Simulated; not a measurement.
```yaml
crystal:
  periodic: [false, false, false]
  atoms:
    - {symbol: C, position_ang: [1.738583, -0.681798, 1.467903]}
    - {symbol: Se, position_ang: [1.667762, -0.893023, -0.411943]}
    - {symbol: Hf, position_ang: [0.514057, 1.201864, -0.896116]}
    - {symbol: Cl, position_ang: [0.175098, 1.215223, -3.107682]}
    - {symbol: Cl, position_ang: [1.597229, 2.937627, 0.009756]}
    - {symbol: Se, position_ang: [-1.602195, 1.037394, 0.307016]}
    - {symbol: C, position_ang: [-2.245594, -0.504195, -0.583769]}
    - {symbol: H, position_ang: [0.774115, -0.559334, 1.849558]}
    - {symbol: H, position_ang: [2.164998, -1.558815, 1.842433]}
    - {symbol: H, position_ang: [2.339955, 0.135373, 1.714175]}
    - {symbol: H, position_ang: [-2.438475, -0.282907, -1.585536]}
    - {symbol: H, position_ang: [-3.134563, -0.767455, -0.102549]}
    - {symbol: H, position_ang: [-1.550970, -1.279952, -0.503236]}
basis:
  gaussian: {orbitals: def2-mTZVPP}
hamiltonian: {xc: {name: HF}}
correlation: {method: mp2, frozen_orbitals: {C: 0}}
accuracy: high
output: {forces: true}
```

```sh
$ dft run in.yaml --threads 4 --pin off --events-out ev --progress --plain --max-ram 66560MiB --backend cpu
```

Output, abridged:

```
Functional definition: HF
  name "HF"
  cite "Fock, Z. Phys. 61, 126 (1930) doi:10.1007/BF01340294"
  parent pbe
  exchange = exact_x
  correlation = 0
Error: "frozen_orbitals" has no count for Se
```

Task: What is wrong with this run?

Result: Frozen orbitals are typed for one element alone, and the program wants a count for each. The program refused the input.
